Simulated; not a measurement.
Species: Sm3+. Configuration: [Xe] 4f4.75 6s0.25 (fractional occupations, a model configuration).

Calculated with a radial shooting solver on a logarithmic mesh with Libxc functionals: scalar-relativistic Kohn-Sham, PBE, spin-polarised, spherical densities, finite nucleus; open shells are filled with parallel spins first (spin-orbit coupling, left out, can overturn this in heavy ions); Fermi nuclear charge, rms radius 5.0819 fm.

Energy parts (eV):
| part | energy |
|---|---|
| total | -283681.00 |
| kinetic | 303206.88 |
| electron-nucleus | -688620.95 |
| Hartree | 108109.01 |
| exchange-correlation | -6375.94 |

Orbitals (lengths in bohr, moments of r in powers of bohr; r(max) is where P^2 peaks; r(90%) holds 90 % of the orbital's charge):
| orbital | occ. | eigenvalue (eV) | <1/r> | r(max) | r(90%) | <r^2> |
|---|---|---|---|---|---|---|
| 1s up | 1 | -46705.48 | 68.81 | 0.01449 | 0.0411 | 0.0007049 |
| 1s down | 1 | -46705.48 | 68.81 | 0.01449 | 0.0411 | 0.0007049 |
| 2s up | 1 | -7660.646 | 15.93 | 0.08215 | 0.150 | 0.01111 |
| 2s down | 1 | -7660.619 | 15.93 | 0.08215 | 0.150 | 0.01111 |
| 2p up | 3 | -6837.597 | 14.95 | 0.06635 | 0.139 | 0.008918 |
| 2p down | 3 | -6837.578 | 14.95 | 0.06635 | 0.139 | 0.008918 |
| 3s up | 1 | -1706.428 | 5.826 | 0.2337 | 0.374 | 0.07431 |
| 3s down | 1 | -1704.766 | 5.830 | 0.2336 | 0.374 | 0.07421 |
| 3p up | 3 | -1449.082 | 5.492 | 0.2291 | 0.379 | 0.07442 |
| 3p down | 3 | -1447.429 | 5.496 | 0.2290 | 0.379 | 0.07430 |
| 3d up | 5 | -1100.340 | 5.211 | 0.1878 | 0.360 | 0.06283 |
| 3d down | 5 | -1099.068 | 5.216 | 0.1877 | 0.360 | 0.06269 |
| 4s up | 1 | -368.0478 | 2.451 | 0.5391 | 0.830 | 0.3772 |
| 4s down | 1 | -363.9300 | 2.451 | 0.5390 | 0.830 | 0.3771 |
| 4p up | 3 | -283.2886 | 2.257 | 0.5625 | 0.889 | 0.4253 |
| 4p down | 3 | -279.1812 | 2.257 | 0.5622 | 0.889 | 0.4253 |
| 4d up | 5 | -164.2735 | 1.986 | 0.5863 | 1.00 | 0.5149 |
| 4d down | 5 | -160.1908 | 1.984 | 0.5860 | 1.00 | 0.5162 |
| 5s up | 1 | -73.6526 | 0.9733 | 1.238 | 1.95 | 2.083 |
| 5s down | 1 | -71.4447 | 0.9589 | 1.249 | 1.98 | 2.132 |
| 5p up | 3 | -52.1358 | 0.8373 | 1.389 | 2.26 | 2.750 |
| 5p down | 3 | -50.4572 | 0.8224 | 1.405 | 2.30 | 2.827 |
| 4f up | 4.75 | -36.2551 | 1.463 | 0.6022 | 1.49 | 0.9893 |
| 4f down | 0 | -32.5806 | 1.437 | 0.6039 | 1.55 | 1.064 |
| 6s up | 0.25 | -22.8967 | 0.4038 | 2.936 | 4.49 | 11.19 |
| 6s down | 0 | -22.0993 | 0.4052 | 2.956 | 4.46 | 11.13 |

The highest occupied level is 6s up at -22.897 eV. The configuration is held as typed, so some empty levels lie below it. Summed over all electrons, <r^2> = 38.21 bohr^2, which gives a Langevin (diamagnetic) susceptibility term of -30.3 x 10^-6 cm^3/mol. Spin moment in Bohr magnetons: 5. The electron density at the nucleus is 5.568e+05 e/bohr^3 (large components only). The density falls to 0.001 e/bohr^3 at r = 3.53 bohr.

Run time: the run behind this took 0.34 s on one thread of Arm Neoverse N1. The host was shared with other jobs, which can slow a run.
